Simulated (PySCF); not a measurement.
Al(F)(Me)2(SH2) (C₂H₈AlFS), SMILES S.[CH3][Al]([CH3])[F] (of its parts, which are bonded in the computed structure), neutral, multiplicity 1.

Geometry optimised at ωB97X-D3(BJ)/def2-SVP. The structure was generated by enumeration; whether it is a known compound was not checked.

Two levels are set side by side: TDA-PBE/def2-SVPD (PySCF) and TDA-M06-2X/def2-SVPD (PySCF). Vertical, same geometry. The lowest singlet is HOMO→LUMO 100 % with PBE and HOMO→LUMO 87 % with the other functional; states are paired by order. Differences are taken from unrounded values.

```csv
quantity,TDA-M06-2X
lowest singlet excitation (eV),6.40
lowest triplet excitation (TDA) (eV),6.22
```

What does TDA-PBE give, and how far is it from TDA-M06-2X? (Estimate from the structure and the level; the computed values follow.)


```csv
quantity,TDA-PBE,TDA-PBE minus TDA-M06-2X
lowest singlet excitation (eV),4.78,-1.62
lowest triplet excitation (TDA) (eV),4.72,-1.50
```

Functionals without exact exchange tend to place singlet excitations lower, as here. Differences between two approximate levels are no errors against the true value.

Rough cost on one machine, each run with all the roots and properties that it gave: TDA-M06-2X against TDA-PBE about 8 times.
